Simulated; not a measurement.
Al₃H₃OS (`[OH][AlH][Al]1[AlH][S]1`). Total charge 0; spin multiplicity 1.

Cartesian coordinates in Å:
```
O 1.038 2.656 -1.091
Al 0.382 1.959 0.312
Al -0.091 -0.584 0.393
Al -0.382 -2.973 0.533
S -1.862 -1.659 -0.446
H 1.210 2.182 -1.903
H 0.155 2.966 1.514
H -0.451 -4.546 0.688
```

**Question.** What are the harmonic wavenumbers in cm⁻¹ at PBE0-D4/def2-TZVP (finite differences of forces, unscaled)? (Best estimate.)

**Answer.** The program gave: 18, 60, 70, 165, 250, 333, 340, 393, 432, 472, 520, 556, 578, 676, 844, 1920, 1927, 3964.

**Question.** Is this a minimum?

**Answer.** Yes, all 18 modes are real.

**Question.** Give the ideal-gas thermochemistry at 298.15 K and 1 bar (rigid rotor, harmonic oscillator; point group C1, symmetry number 1).

**Answer.** Zero-point energy 80.9 kJ/mol; H(298) − E = 106.4 kJ/mol; entropy 404.1 J/(mol·K), of which translation 169.8, rotation 121.9, vibration 112.4; G(298) − E = -14.0 kJ/mol. Modes under 100 cm⁻¹ are hindered rotations or soft bends, so the harmonic entropy is rough.

**Question.** And at 400, 500, 600, 800 and 1000 K?

**Answer.** 
```json
{"T (K)": "400", "H − E (kJ/mol)": "119.9", "S (J/mol/K)": "442.6", "G − E (kJ/mol)": "-57.2"}
{"T (K)": "500", "H − E (kJ/mol)": "134.0", "S (J/mol/K)": "474.2", "G − E (kJ/mol)": "-103.1"}
{"T (K)": "600", "H − E (kJ/mol)": "148.8", "S (J/mol/K)": "501.2", "G − E (kJ/mol)": "-151.9"}
{"T (K)": "800", "H − E (kJ/mol)": "179.9", "S (J/mol/K)": "545.8", "G − E (kJ/mol)": "-256.8"}
{"T (K)": "1000", "H − E (kJ/mol)": "212.1", "S (J/mol/K)": "581.8", "G − E (kJ/mol)": "-369.6"}
```

**Question.** Rotational constants (cm⁻¹)?

**Answer.** 0.1702, 0.02549, 0.02377.

Wall times of runs on this molecule (8 atoms): PBE0-D4/def2-TZVP relaxation, 60 s; PBE0-D4/def2-TZVP vibrational analysis, 3.7 min. They ran on 2 threads of Arm Neoverse V1. The hosts were shared, so the times are rough. The program was a development build.
